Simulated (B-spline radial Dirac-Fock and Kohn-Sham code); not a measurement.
# Atomic SCF run for Ra

ΔSCF core binding energies without Breit or QED terms, calculated with a radial B-spline solver. Keys: rel is the Hamiltonian (dirac, or spin-free x2c and nr, where L3 and M5 stand for the whole 2p and 3d shells), method is hf or an exchange,correlation pair (spin-unpolarised, also for the hole states), nuc the nuclear model, radius_factor scales its radius, rmax is the box in bohr, h the logarithmic mesh step, order the B-spline order, points the quadrature points per cell, c_factor scales the speed of light, and damp, ndamp, maxit and tol steer the iteration. The run stops when the commutator error falls below 10·tol·max(1, Z/10), or the numerical noise floor, and the energy has settled to about 1e-8 Ha; the virial ratio is −V/T.

Input (task.json):

```json
{"items": [{"Z": 88, "q": 0, "cfg": [[1, 0, 2], [2, 0, 2], [2, 1, 6], [3, 0, 2], [3, 1, 6], [3, 2, 10], [4, 0, 2], [4, 1, 6], [4, 2, 10], [4, 3, 14], [5, 0, 2], [5, 1, 6], [5, 2, 10], [6, 0, 2], [6, 1, 6], [7, 0, 2]], "A": 226, "rrms": 5.7211, "do": "settings", "holes": ["K", "L3", "M5"],
  "settings": [{"rel": "dirac", "method": "hf", "nuc": "fermi", "radius_factor": 1.0, "rmax": 30.0, "h": 0.3, "order": 8, "points": 10, "c_factor": 1.0, "maxit": 60, "damp": 0.5, "ndamp": 3, "tol": 1e-08}]}]}
```

Command: `python xray2_run.py task.json out`

Ground-state iterations:

```
iter   energy (Ha)        error
   1   -25026.53678631  2.94e+00
   2   -25027.76966635  1.51e-01
   3   -25027.89762651  4.85e-02
   4   -25027.90413641  2.11e-02
   5   -25027.90523168  3.77e-03
   6   -25027.90532716  1.06e-03
   7   -25027.90533905  2.09e-04
   8   -25027.90534096  6.59e-05
   9   -25027.90534122  9.59e-06
  10   -25027.90534123  1.77e-06
  11   -25027.90534123  3.23e-07
```

The ground state converged in 11 iterations, with total energy -25027.90534 Ha, virial ratio 1.83614 and highest orbital energy -4.52 eV. ΔSCF binding energies: K (1s) 104546.6 eV, L3 (2p3/2) 15502.0 eV, M5 (3d5/2) 3119.9 eV.
